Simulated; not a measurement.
CH₄ClNO₂W, SMILES `C[N]=[W](=[O])([OH])[Cl]`. The species carries charge 0 and has multiplicity 1. W takes the def2 core potential. All single points use the PBE0-D4/def2-TZVP geometry. It is one conformer, not always the lowest.

```xyz
10

C    -1.633    0.717    0.203
N    -0.433   -0.040    0.214
W     1.291   -0.254    0.110
O     1.985    1.255   -0.271
O     1.661   -1.482   -1.274
Cl    2.022   -0.954    2.159
H    -2.334    0.303   -0.529
H    -1.445    1.767   -0.044
H    -2.111    0.668    1.186
H     0.996   -1.981   -1.754
```

Question: What is the dipole moment at r2SCAN/def2-TZVPP? (Estimate.)

Answer: the program gave: 3.71 D, with components (-3.20, -1.42, -1.24) D in this frame, pointing from negative to positive charge.

Question: And with PBE, B3LYP, ωB97M-V? (Best estimate.)

Answer: The calculation gave: PBE 3.63 D, B3LYP 3.72 D, ωB97M-V 3.69 D.

Question: Give the Mulliken charges with r2SCAN, PBE, B3LYP in def2-TZVPP. (Estimate.)

Answer: The calculation gave: 
```
atom  r2SCAN    PBE  B3LYP
  C1    0.01  -0.14  -0.13
  N2   -0.39  -0.29  -0.36
  W3    1.08   0.86   1.06
  O4   -0.41  -0.35  -0.41
  O5   -0.43  -0.37  -0.42
 Cl6   -0.29  -0.25  -0.28
  H7    0.06   0.10   0.10
  H8    0.07   0.11   0.11
  H9    0.07   0.11   0.11
 H10    0.23   0.21   0.21
```

B3LYP here is the variant with VWN-RPA as its local correlation; programs differ in this.

Wall times of runs on this molecule (10 atoms): PBE0-D4/def2-TZVPP single point, 3.4 s; B97M-V/def2-TZVPP single point, 7 s; wB97M-V/def2-TZVPP single point, 9 s; PBE0-D4/def2-TZVP relaxation, 51 s; PBE0-D4/def2-TZVP vibrational analysis, 2.2 min. They ran on 4 threads of Intel Xeon 6975P-C. The hosts were shared, so the times are rough. The program was a development build.
